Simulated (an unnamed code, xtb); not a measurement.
One start relaxed at several levels (xtb for GFN2-xTB, else the unnamed code in def2-TZVP with def2 ECPs; no orbitals frozen; the unnamed code runs restricted): [ZrH3]+, start shape: T-shaped.

```xyz
4

Zr     0.0273    -0.3806     0.3493
H      0.6668     0.9749     1.7761
H     -0.6122    -1.7361    -1.0775
H     -0.0819     1.1417    -1.0480
```
Charge +1, spin multiplicity 1.

Saddle points are followed down their imaginary modes. Bonds are judged by distance (1.2 times the sum of covalent radii, 1.32 for bridging hydrogen, 1.5 where pieces are held stiffly; atoms across a flat four-ring of two O, N, S or halogen bridges, and doubly bridged s-block atoms, are not joined).

```csv
level,first stationary point,lowering from it (kcal/mol),final structure,point group,Zr–H bonds (Å),lowest mode (cm⁻¹),"rough cost (core-s, shared machine)"
GFN2-xTB,minimum,0.0,"same bonds, trigonal planar",D3h,1.930,417,-
HF,"first-order saddle, 446i cm⁻¹",4.3,"same bonds, pyramidal, angles summing to 323°",C3v,1.794,444,10
r2SCAN0,"first-order saddle, 499i cm⁻¹",5.2,"same bonds, pyramidal, angles summing to 320°",C3v,1.784,419,50
MP2,"first-order saddle, 499i cm⁻¹",6.8,"same bonds, pyramidal, angles summing to 308°",C3v,1.783,404,20
CCSD(T),"first-order saddle, 509i cm⁻¹",7.3,"same bonds, pyramidal, angles summing to 306°",C3v,1.794,409,100
```

CCSD(T): Frozen orbitals beyond the core potentials: 0.
